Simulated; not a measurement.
Consider the formal exchange of groups at a B–N bond: `N=CNBCl` + `C[CH2][SnH3]` → `ClB[CH2][SnH3]` + `CNC=N`.

Calculated with an electronic-structure code (gas phase, PBE0-D4/def2-TZVP geometries, no zero-point term in ΔE). CCSD(T)/CBS is the MP2 limit (def2-TZVPP, def2-QZVPP) plus CCSD(T) − MP2 in def2-TZVPP, frozen cores. Functionals use def2-TZVPP. B3LYP here is the variant with VWN-RPA as its local correlation; programs differ in this. def2 core potentials past Kr. For Sn outer-core shells are correlated without core-valence functions, which leaves a few kJ/mol of doubt a bond. Each species was taken in one conformer, which may not be the lowest.

Q: Is it downhill or uphill in electronic energy at CCSD(T)/CBS, and by how much? (Best estimate.)

A: the program gave: Uphill: ΔE = +86.4 kJ/mol.

Q: What do these levels give: r2SCAN-D4, r2SCAN, B3LYP, SCS-MP2/def2-TZVPP, CCSD(T)/def2-TZVPP, MP2/CBS(def2)? (Best estimate.)

A: Computed: r2SCAN-D4 80.7, r2SCAN 80.6, B3LYP 86.0, SCS-MP2/def2-TZVPP 89.4, CCSD(T)/def2-TZVPP 88.9, MP2/CBS(def2) 84.8 kJ/mol.

Largest T1 diagnostic among the species: 0.013.

Wall-clock times of runs on species here (9 to 11 atoms): PBE0-D4/def2-TZVPP single point (4 runs), 1.6 to 4.1 s each; CCSD(T)/def2-TZVPP single point (4 runs), 73 s to 2.7 min each. They ran on 2 to 4 threads of Arm Neoverse V1 or Arm Neoverse V2. The hosts were shared with other jobs. The program was a development build.
